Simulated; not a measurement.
M(CO)(vinyl) with several metals: PBE0-D4/def2-TZVPD single points on relaxed structures, gas phase. Core potentials for Ag, Au, no spin–orbit coupling. Binding counts from free atoms in the multiplicity of their measured ground term, without zero-point energy. Singlets are spin-restricted. Names give formal oxidation states. The structures are stationary points that may keep the symmetry of their start. Remarks come from the PBE and PBE0 runs and from stability tests at other levels; not every state was tested. A HOMO above zero means that the electron is unbound at that level and held by the basis, or that self-interaction error raises the level; the energy of removing that electron tells which.

Task: Estimate the order by gap (eV), lowest first.
A. Cu(CO)(vinyl) (C3H3CuO) (singlet)
B. Au(CO)(vinyl) (C3H3AuO) (singlet)
C. Ag(CO)(vinyl) (C3H3AgO) (singlet)

Result: C (4.19), A (4.38), B (5.06).

In full:

```tsv
species	atoms	state	geometry	HOMO (eV)	LUMO (eV)	gap (eV)	vertical EA (eV)	binding per atom (eV)	point group (within 0.1 Å)	remarks
Ag(CO)(vinyl) (C3H3AgO)	8	singlet	r2SCAN-D4/def2-SVP	-6.53	-2.34	4.19	0.38	4.20	Cs	HOMO above zero (-1 doublet)
Au(CO)(vinyl) (C3H3AuO)	8	singlet	B3LYP-D4/def2-SVP	-7.21	-2.15	5.06	0.32	4.37	Cs	HOMO above zero (-1 doublet)
Cu(CO)(vinyl) (C3H3CuO)	8	singlet	r2SCAN-D4/def2-SVP	-6.78	-2.40	4.38	0.44	4.31	Cs	HOMO above zero (-1 doublet)
```

The gap (eV) runs from 4.19 (Ag(CO)(vinyl)) to 5.06 (Au(CO)(vinyl)). The vertical EA (eV) runs from 0.32 (Au(CO)(vinyl)) to 0.44 (Cu(CO)(vinyl)).

Wall times with 8 atoms in the input, where recorded: PBE0-D4/def2-TZVP single point (3 runs), 2.2 to 2.9 s each; PBE0-D4/def2-TZVPD single point (6 runs), 2.1 to 15 s each; r2SCAN-D4/def2-SVP relaxation (2 runs), 19 to 25 s each; B3LYP-D4/def2-SVP relaxation, 23 s. They ran on 4 threads of Arm Neoverse V1 or Arm Neoverse V2. Each time covers all that its run computed. The hosts were shared, so the times are rough. The program was a development build.
